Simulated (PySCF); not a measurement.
CH3AlF2, charge +1, doublet, geometry from GFN2-xTB (such geometries of metal compounds can be far from the true shape) (a state made from the parent by changing its charge; the spin is typed, not shown lowest).

The PySCF input:
```python
from pyscf import gto, scf, dft, solvent

mol = gto.M(
    atom='''
Al    0.16575443    0.13361756    0.00579186
C    -1.49973050   -1.15181146   -0.06964359
H    -1.16223913   -1.97261335   -0.71575968
H    -2.28669433   -0.51182370   -0.48913664
H    -1.63960019   -1.45249563    0.97684580
F    -0.14251217    1.62159257   -0.56535751
F     1.46830206   -0.60928446    0.62875950
''',
    basis='def2-svp',
    charge=1,
    spin=1,
    verbose=4,
)

mf = dft.UKS(mol)
mf.xc = 'pbe0'
mf = mf.PCM()
mf.with_solvent.method = 'IEF-PCM'
mf.with_solvent.eps = 7.4257
mf.with_solvent.vdw_scale = 1.0
mf.kernel()
```

Task: What does this run give for the Mulliken (on the basis functions themselves) charges in atom order, number of basis functions, <S^2>, HOMO energy, total energy?

Result: 
```
Quantity                                                                                                                        Value
------------------------------------------------------------------  -----------------------------------------------------------------
Mulliken (on the basis functions themselves) charges in atom order  Al1 1.38, C2 -0.21, H3 0.19, H4 0.20, H5 0.19, F6 -0.38, F7 -0.38
number of basis functions                                                                                                          75
<S^2>                                                                                                                           0.753
HOMO energy                                                                                                                 -11.60 eV
total energy                                                                                                             -481.3025 Eh
```

These values belong to the state on which the SCF converged, which isn't shown to be the lowest.
